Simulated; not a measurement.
`[CH3][Ga]([SiH3])[Cl]`. The species carries charge 0 and has multiplicity 1. Geometry: relaxed with PBE0-D4/def2-TZVP.

```xyz
10

C    -0.847    0.836    1.600
Ga    0.453   -0.097    0.467
Si    0.386   -0.682   -1.869
Cl    2.264   -0.710    1.493
H    -1.789    0.283    1.622
H    -1.058    1.828    1.191
H    -0.468    0.940    2.616
H     1.617   -1.398   -2.291
H     0.236    0.550   -2.693
H    -0.794   -1.551   -2.137
```

What is the dipole moment at ωB97M-V/def2-TZVPP? (Best estimate.)

Computed: 2.41 D, with components (-2.14, 0.85, -0.73) D in this frame, pointing from negative to positive charge.

And with PBE, r2SCAN, B3LYP? (Estimate.)

Computed: PBE 2.32 D, r2SCAN 2.42 D, B3LYP 2.40 D.

Give the Mulliken charges with ωB97M-V, r2SCAN, B3LYP in def2-TZVPP. (Estimate.)

Computed: 
```tsv
atom	ωB97M-V	r2SCAN	B3LYP
C1	-0.47	-0.31	-0.39
Ga2	0.42	0.46	0.43
Si3	-0.01	0.08	0.09
Cl4	-0.29	-0.31	-0.31
H5	0.12	0.08	0.10
H6	0.12	0.08	0.10
H7	0.13	0.09	0.12
H8	0.00	-0.04	-0.04
H9	-0.01	-0.06	-0.05
H10	-0.01	-0.06	-0.05
```

B3LYP here is the variant with VWN-RPA as its local correlation; programs differ in this.

Wall times of runs on this molecule (10 atoms): PBE0-D4/def2-TZVPP single point, 2.9 s; B97M-V/def2-TZVPP single point, 6 s; wB97M-V/def2-TZVPP single point, 8.5 s; PBE0-D4/def2-TZVP relaxation, 15 s; PBE0-D4/def2-TZVP vibrational analysis, 1.7 min. They ran on 4 threads of Intel Xeon Platinum 8581C. The hosts were shared, and the program was a development build.
